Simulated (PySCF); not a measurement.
This PySCF input asks for the NMR shieldings of `[CH2]1CC[C@@H](C[SiH3])[AlH]1`, C5H13AlSi; the geometry comes from GFN2-xTB.

```python
import basis_set_exchange as bse
import numpy as np
from pyscf import gto, dft
from pyscf.prop import nmr

atoms = """
Si    2.445881    0.739556    0.009919
C     1.682155   -0.937145    0.460255
C     0.143556   -0.894882    0.522693
C    -0.478992   -0.691104   -0.877124
C    -1.962473   -0.311896   -0.751872
C    -2.116520    1.040031   -0.015965
Al   -0.713699    0.722879    1.369873
H     2.618856    0.907005   -1.435965
H     1.476644    1.770598    0.493769
H     3.740121    0.927810    0.667018
H     2.058836   -1.243902    1.439877
H     2.001647   -1.711361   -0.245431
H    -0.194664   -1.884071    0.874293
H    -0.371900   -1.586583   -1.498034
H     0.041986    0.126785   -1.387109
H    -2.469210   -1.095396   -0.178966
H    -2.422036   -0.280079   -1.744183
H    -1.895286    1.851736   -0.723226
H    -3.161613    1.185249    0.279310
H    -0.428438    1.375447    2.737832
"""
names = dict.fromkeys(["Si", "C", "Al", "H"], "pcSseg-1")
basis = {el: gto.basis.parse(bse.get_basis(n, elements=[el], fmt="nwchem")) for el, n in names.items()}
mol = gto.M(atom=atoms, basis=basis, charge=0, verbose=0)
mf = dft.RKS(mol, xc="PBE0")
mf.grids.level = 2
mf.grids.alignment = dft.numint.BLKSIZE   # the property module wants whole blocks of grid points
mf.conv_tol = 1e-9
mf.kernel()

calc = nmr.RKS(mf)   # GIAO
C = mf.mo_coeff
Co = C[:, mf.mo_occ > 0]
resp = mf.gen_response(singlet=True, hermi=2)
def vind(x):   # induced exchange potential for any number of trial vectors
    d = np.einsum("pi,xij,qj->xpq", C, 2 * x.reshape(-1, C.shape[1], Co.shape[1]), Co, optimize=True)
    return np.einsum("xpq,pi,qj->xij", resp(d - d.transpose(0, 2, 1)), C, Co, optimize=True).ravel()
mo1, _ = nmr.rhf.solve_mo1(calc, with_cphf=vind)
sigma = calc.kernel(mo1)
for i, s in enumerate(sigma):   # ppm
    print("%2d %-2s %9.2f" % (i, mol.atom_pure_symbol(i), np.trace(s) / 3))
```

**Question.** Give the expected output.

**Answer.** 
```
 0 Si    397.61
 1 C     175.07
 2 C     153.99
 3 C     144.27
 4 C     154.61
 5 C     171.02
 6 Al    267.48
 7 H      27.38
 8 H      28.60
 9 H      27.41
10 H      30.05
11 H      30.49
12 H      30.38
13 H      29.37
14 H      30.86
15 H      30.67
16 H      29.23
17 H      31.09
18 H      30.77
19 H      25.95
```

These numbers come from an equivalent density-fitted implementation of the same equations, which agrees with the script to about 0.01 ppm for H and up to a few tenths of a ppm for heavy atoms, so last digits may differ.

Size and cost of the density-fitted run: 198 basis functions, 34 s wall time on 1 thread of an Arm Neoverse V2, shared host.
